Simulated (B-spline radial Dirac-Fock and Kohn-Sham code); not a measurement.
These are calculated numbers from a radial atomic solver; the model is multi-electron Dirac-Fock with separately optimised hole states, Breit and Lamb-shift corrections added in first order. Free atoms and ions in their tabulated ground configurations, energies from the vacuum level.

**Question.** Order these levels by binding energy, lowest first.
A. Ba⁷⁺ 3p1/2
B. Sb 3p3/2
C. Sm⁷⁺ 3d5/2
D. U⁺ 4p1/2
E. At⁴⁺ 4p3/2
F. In 3p1/2

**Answer.** F (713.8 eV), B (777.2 eV), E (810.6 eV), C (1198.4 eV), A (1240.4 eV), D (1296.7 eV).

**Question.** Order these levels by binding energy, lowest first.
A. Pu 4f7/2
B. Ac³⁺ 4f5/2
C. Sr⁶⁺ 3d5/2
D. Og 5d5/2
E. Am⁴⁺ 4f5/2
F. Ge⁵⁺ 3p1/2

**Answer.** F (216.3 eV), C (230.7 eV), B (347.3 eV), D (400.0 eV), A (428.7 eV), E (515.2 eV).
